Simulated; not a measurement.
Isolated molecules relaxed with PBE0-D4/def2-TZVP; ΔE leaves out vibrations. CCSD(T)/CBS is the MP2 limit (def2-TZVPP, def2-QZVPP) plus CCSD(T) − MP2 in def2-TZVPP, frozen cores. Functionals use def2-TZVPP. B3LYP here is the variant with VWN-RPA as its local correlation; programs differ in this. For Se outer-core shells are correlated without core-valence functions, which leaves a few kJ/mol of doubt a bond. Scalar relativity is left out up to krypton. One conformer a species, not always the lowest.

`C[Se]B(F)F` + `C=C(O)S` → `C=C(O)SC` + `FB(F)[SeH]`  (substitution at a C–Se bond)

`C[Se]B(F)F`:

Cartesian coordinates in Å:
```
C 1.127 -0.670 0.062
Se -0.164 -0.125 -1.297
B -1.396 0.817 -0.145
F -1.199 0.925 1.157
F -2.475 1.378 -0.656
H 1.914 -1.208 -0.462
H 0.651 -1.324 0.787
H 1.543 0.207 0.553
```

`C=C(O)S`:

Cartesian coordinates in Å:
```
C -0.563 1.111 -0.413
C -0.095 -0.053 0.020
O -0.614 -0.671 1.109
S 1.196 -0.908 -0.831
H -1.438 1.550 0.052
H -0.073 1.633 -1.219
H -0.420 -1.612 1.049
H 2.007 -1.050 0.234
```

`C=C(O)SC`:

Z-matrix (Å, degrees):
```
C
S 1 1.807
H 1 1.090 2 106.3
H 1 1.090 2 110.5 3 -118.6
H 1 1.089 2 111.8 3 118.6
C 2 1.761 1 100.7 3 -175.0
O 6 1.359 2 116.6 1 61.4
C 6 1.329 2 122.1 1 -120.3
H 7 0.963 6 108.1 2 23.0
H 8 1.083 6 120.2 2 -172.7
H 8 1.079 6 120.3 2 7.6
```

`FB(F)[SeH]`:

Z-matrix (Å, degrees):
```
B
F 1 1.317
Se 1 1.941 2 119.0
F 1 1.317 2 118.4 3 -180.0
H 3 1.467 1 93.2 2 180.0
```

| level | ΔE (kJ/mol) |
| --- | --- |
| B3LYP-D4 | 1.0 |
| MP2/CBS(def2) | 0.8 |

(1) What does CCSD(T)/CBS give? (An estimate is asked.)

Largest T1 diagnostic among the species: 0.012.

Results:

(1) The program gave: +1.1 kJ/mol. The listed levels differ from it by -0.1, -0.3 kJ/mol.

CCSD(T)/CBS has its own doubt, a few kJ/mol and more with outer-core shells, so smaller differences from it don't rank the levels.

Wall times of runs on species here (5 to 11 atoms): PBE0-D4/def2-TZVPP single point (4 runs), 1.4 to 2.9 s each; B3LYP-D4/def2-TZVPP single point (4 runs), 2.1 to 3.9 s each; MP2/def2-QZVPP single point (4 runs), 9.5 to 18 s each; PBE0-D4/def2-TZVP relaxation (4 runs), 15 to 36 s each; CCSD(T)/def2-TZVPP single point (4 runs), 28 s to 2.2 min each; PBE0-D4/def2-TZVP vibrational analysis (3 runs), 52 s to 1.8 min each. They ran on 2 to 4 threads of Arm Neoverse V1 or Arm Neoverse V2 (where recorded). Some hosts were shared, and the program was a development build.
